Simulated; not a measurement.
Reactions of `O[SiH2][Si](O)(Cl)Cl`.

Isolated molecules relaxed with PBE0-D4/def2-TZVP; ΔE leaves out vibrations. CCSD(T)/CBS is the MP2 limit (def2-TZVPP, def2-QZVPP) plus CCSD(T) − MP2 in def2-TZVPP, frozen cores. This one scheme is used for every species. Functionals use def2-TZVPP. def2 core potentials past Kr. For Ge, I, Zr outer-core shells are correlated without core-valence functions, which leaves a few kJ/mol of doubt a bond. Scalar relativity is left out up to krypton. One conformer a species, not always the lowest.

| reaction | MP2/CBS(def2) (kJ/mol) | PBE0-D4 (kJ/mol) | CCSD/CBS(def2) (kJ/mol) | B2PLYP (kJ/mol) |
| --- | --- | --- | --- | --- |
| `O[SiH2][Si](O)(Cl)Cl` + `[NH2][GeH3]` → `O[SiH2][GeH3]` + `N[Si](O)(Cl)Cl` | -93 | -87 | -93 | -89 |
| `O[SiH2][Si](O)(Cl)Cl` + `OC(O)=CCl` → `O[Si](O)(Cl)Cl` + `O[SiH2]/C(O)=C\Cl` | -172 | -136 | -163 | -157 |
| `O[SiH2][Si](O)(Cl)Cl` + `[OH][Zr]([OH])([F])[I]` → `O[SiH2][Si](F)(Cl)Cl` + `[OH][Zr]([OH])([OH])[I]` | 14 | 21 | 14 | 18 |
| `O[SiH2][Si](O)(Cl)Cl` + `OCS` → `O[SiH2]OCS` + `O[SiH](Cl)Cl` | -141 | -118 | -135 | -138 |
| `O[SiH2][Si](O)(Cl)Cl` + `[SiH3][Zn][Cl]` → `O[Si](Cl)(Cl)Cl` + `O[SiH2][Zn][SiH3]` | 50 | 48 | 54 | 50 |

(1) Give the CCSD(T)/CBS values in the same order. (Estimate.)

Largest T1 diagnostic: 0.015, for `[OH][Zr]([OH])([F])[I]`.

Results:

(1) The program gave: -91, -163, 15, -135, 52 kJ/mol.

Wall-clock times of runs on species here: CCSD(T)/def2-TZVPP single point (14 runs), 3.7 s to 7.9 min each. They ran on 2 to 4 threads of various AMD EPYC, Arm Neoverse and Intel Xeon processors (where recorded), plus one NVIDIA H100 GPU for 3 of the runs. Some shared hosts and GPUs; development build.
